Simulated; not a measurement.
Results of a calculation; reference values are marked as such.
The mean radii <r> (bohr) of the occupied orbitals of an atom or ion are listed with their occupations. Code: a radial shooting solver on a logarithmic mesh with Libxc functionals. Model: scalar-relativistic Kohn-Sham, r2SCAN, spin-polarised, spherical densities, finite nucleus; meta-GGA in the generalised Kohn-Sham scheme; Fermi nuclear charge, rms radius of each element as measured or else 0.836 A^(1/3) + 0.57 fm.

orbital  occ.      <r>
1s down     1  0.01240
1s up       1  0.01240
2s down     1  0.05198
2s up       1  0.05198
2p up       3  0.04935
2p down     3  0.04935
3s up       1   0.1342
3s down     1   0.1342
3p up       3   0.1400
3p down     3   0.1400
3d up       5   0.1279
3d down     5   0.1279
4s up       1   0.2888
4s down     1   0.2888
4p up       3   0.3136
4p down     3   0.3136
4d up       5   0.3245
4d down     5   0.3245
4f up       7   0.3157
4f down     7   0.3157
5s up       1   0.5921
5s down     1   0.5903
5p up       3   0.6687
5p down     3   0.6665
5d up       5   0.7731
5d down     5   0.7714
6s up       1    1.287
6s down     1    1.304
6p up       3    1.582
6p down     3    1.609
5f up       7    1.109
5f down     2    1.140

Name the element and its charge. Open shells, if any, are filled with parallel spins first.

Answer. Z = 98, californium, charge +3: Cf3+ in [Rn] 5f9. The 1s radius gives Z: for a bare nucleus <r> = (2 gamma + 1)/(2Z) with gamma = sqrt(1 - (Z/c)^2), 0.01223 bohr for Z = 98, and screening makes it slightly larger (0.01240 here). The occupations add up to 95, and the charge is Z minus that.

The calculation behind this took 0.42 s on one thread (processor not recorded).
